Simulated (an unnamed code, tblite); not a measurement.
Spin states of Ni(dadMe)Me2 (C₆H₁₄N₂Ni), formally d⁸, each relaxed with PBE-D4/def2-SVP in the unnamed code. Electronic energies in the gas phase.

The xTB rows come from tblite.

Singlet geometry:

| atom | x (Å) | y (Å) | z (Å) |
| --- | --- | --- | --- |
| Ni1 | 0.277 | 0.495 | -0.172 |
| N2 | -1.434 | -0.394 | -0.434 |
| C3 | -2.608 | 0.150 | -1.084 |
| C4 | -1.546 | -1.536 | 0.210 |
| C5 | -0.349 | -1.981 | 0.870 |
| N6 | 0.651 | -1.127 | 0.847 |
| C7 | 1.920 | -1.523 | 1.418 |
| H8 | -2.835 | 1.150 | -0.663 |
| H9 | -3.500 | -0.503 | -0.972 |
| H10 | -2.404 | 0.307 | -2.163 |
| H11 | -2.493 | -2.107 | 0.252 |
| H12 | -0.272 | -2.975 | 1.350 |
| H13 | 1.874 | -2.516 | 1.915 |
| H14 | 2.689 | -1.557 | 0.618 |
| H15 | 2.265 | -0.762 | 2.146 |
| C16 | 1.821 | 1.452 | 0.453 |
| H17 | 1.869 | 1.311 | 1.556 |
| H18 | 1.850 | 2.538 | 0.238 |
| H19 | 2.728 | 0.993 | -0.001 |
| C20 | -0.054 | 1.930 | -1.405 |
| H21 | -0.561 | 1.503 | -2.299 |
| H22 | 0.846 | 2.479 | -1.747 |
| H23 | -0.736 | 2.673 | -0.935 |

Triplet geometry:

```xyz
23

Ni    0.568   -0.083   -0.373
N    -0.650   -1.065    0.781
C    -0.958   -2.472    0.734
C    -1.101   -0.293    1.778
C    -0.759    1.082    1.727
N     0.064    1.449    0.742
C     0.372    2.842    0.530
H    -1.445   -2.734   -0.230
H    -1.638   -2.774    1.562
H    -0.037   -3.091    0.801
H    -1.706   -0.717    2.602
H    -1.148    1.809    2.463
H    -0.036    3.494    1.335
H     1.471    3.003    0.476
H    -0.047    3.195   -0.440
C     0.218    0.746   -2.083
H    -0.721    1.326   -1.979
H     0.162    0.049   -2.939
H     1.085    1.434   -2.210
C     1.435   -1.571   -1.217
H     1.882   -2.157   -0.380
H     2.248   -1.242   -1.898
H     0.742   -2.228   -1.782
```

Run but left out: HF/def2-SVP, MP2/def2-SVP (singlet: restricted singlet, unstable towards broken spin symmetry).

Only these spin states were relaxed.

```csv
level,triplet − singlet (kJ/mol),lowest of these,remarks
GFN1-xTB,120.3,singlet,–
GFN2-xTB,100.4,singlet,–
PBE-D4/def2-TZVP,71.5,singlet,restricted SCF unstable in HF (singlet)
revPBE-D4/def2-TZVP,67.8,singlet,restricted SCF unstable in HF (singlet)
r2SCAN-D4/def2-TZVP,42.1,singlet,restricted SCF unstable in HF (singlet)
PBE0-D4/def2-TZVP,14.7,singlet,restricted SCF unstable in HF (singlet)
ωB97M-V/def2-TZVP,25.9,singlet,restricted SCF unstable in HF (singlet)
```

```csv
state,donor atoms,mean metal–ligand distance (Å),range (Å),Mulliken spin on the metal (PBE0)
singlet,4,1.935,1.92–1.95,0
triplet,4,1.939,1.92–1.96,1.11
```

⟨S²⟩ at PBE0-D4/def2-TZVP: singlet 0.00 (pure 0.00), triplet 2.05 (pure 2.00).

Change of the triplet − singlet gap on mixing in exact exchange, in kJ/mol: PBE to PBE0 (25 % exact exchange) -56.7.

The xTB methods have no term that favours high spin, so they put low spin too low.

Wall-clock times with 23 atoms in the input: PBE-D4/def2-TZVP single point in the unnamed code (2 runs), 7 to 11 s each on 4 threads; revPBE-D4/def2-TZVP single point in the unnamed code (2 runs), 7 to 11 s each on 4 threads; r2SCAN-D4/def2-TZVP single point in the unnamed code (2 runs), 10 to 17 s each on 4 threads; PBE-D4/def2-SVP relaxation in the unnamed code (2 runs), 19 to 45 s each on 4 threads; PBE0-D4/def2-TZVP single point in the unnamed code (2 runs), 11 to 77 s each on 4 threads; wB97M-V/def2-TZVP single point in the unnamed code (2 runs), 35 s to 3 min each on 4 threads. They ran on Intel Xeon 6975P-C. Each time covers all that its run computed. The hosts were shared, and the unnamed code was a development build.
